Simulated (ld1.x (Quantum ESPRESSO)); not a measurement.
# Pseudopotential generation for As: RRKJ, PBE, scalar-relativistic.

Input for ld1.x (Quantum ESPRESSO) 7.5:

```
&input
   title='As', zed=33., rel=1, dft='PBE', iswitch=3,
   config='[Ar] 3d10 4s2 4p3',
   nld=2, rlderiv=2.25, eminld=-3.0, emaxld=5.0, deld=0.02
 /
 &inputp
   pseudotype=2, tm=.false., lloc=-1, rcloc=1.80,
   nlcc=.false.,
   file_pseudopw='As.UPF', file_wfcaegen='ae.wfc', file_wfcncgen='nc.wfc', file_beta='beta', file_chi='chi'
 /
2
4S  1  0   2.00   0.00  1.30  1.30  0.0
4P  2  1   3.00   0.00  2.05  2.05  0.0
 &test
   configts(1)='4s2 4p3'
 /
```

Command:

```bash
ld1.x < As.in > As.out
```

Output (shortened: banner, matrices, multipoles, cross overlaps and the repeated all-electron block are left out):

```
[... start of the log left out ...]
     Ekin =    4608.673546 Ry,    2304.336773 Ha,   62704.197967 eV
     Encl =  -10898.739009 Ry,   -5449.369505 Ha, -148284.898385 eV
     Eh   =    1935.664236 Ry,     967.832118 Ha,   26336.053587 eV
     Exc  =    -167.215605 Ry,     -83.607802 Ha,   -2275.084206 eV

     normalization and overlap integrals

     s(1S/1S) =  1.000000  <r> =   0.0455  <r2> =    0.0028  r(max) =   0.0296
     s(2S/2S) =  1.000000  <r> =   0.2028  <r2> =    0.0485  r(max) =   0.1701
     s(2P/2P) =  1.000000  <r> =   0.1772  <r2> =    0.0385  r(max) =   0.1358
     s(3S/3S) =  1.000000  <r> =   0.5983  <r2> =    0.4125  r(max) =   0.5239
     s(3P/3P) =  1.000000  <r> =   0.6172  <r2> =    0.4477  r(max) =   0.5239
     s(3D/3D) =  1.000000  <r> =   0.6783  <r2> =    0.5823  r(max) =   0.4740
     s(4S/4S) =  1.000000  <r> =   1.9394  <r2> =    4.3371  r(max) =   1.6136
     s(4P/4P) =  1.000000  <r> =   2.5548  <r2> =    7.7624  r(max) =   1.9957

     ------------------------ End of All-electron run ------------------------

     --------------------- Generating NC pseudopotential ---------------------

      Generating local potential from pseudized AE potential:
      Matching radius rcloc =   1.8000

      Local pseudo, rcloc= 1.783 Estimated cut-off energy=     7.69 Ry
     Message from routine compute phi:
     negative determinant

      ld=   0.790638 f2ae  2.275422 faenor  0.164791
           0        1210        1209   99.832365917692300

 %%%%%%%%%%%%%%%%%%%%%%%%%%%%%%%%%%%%%%%%%%%%%%%%%%%%%%%%%%%%%%%%%%%%%%%%%%%%%%
     Error in routine compute_chi (1):
     n is too large
 %%%%%%%%%%%%%%%%%%%%%%%%%%%%%%%%%%%%%%%%%%%%%%%%%%%%%%%%%%%%%%%%%%%%%%%%%%%%%%

     stopping ...
```

The run stopped because the Bessel-function wave could not be built (negative determinant in compute_phi), and the routine for χ then failed on it.

The run took about 0.15 s on one core of a shared server CPU.
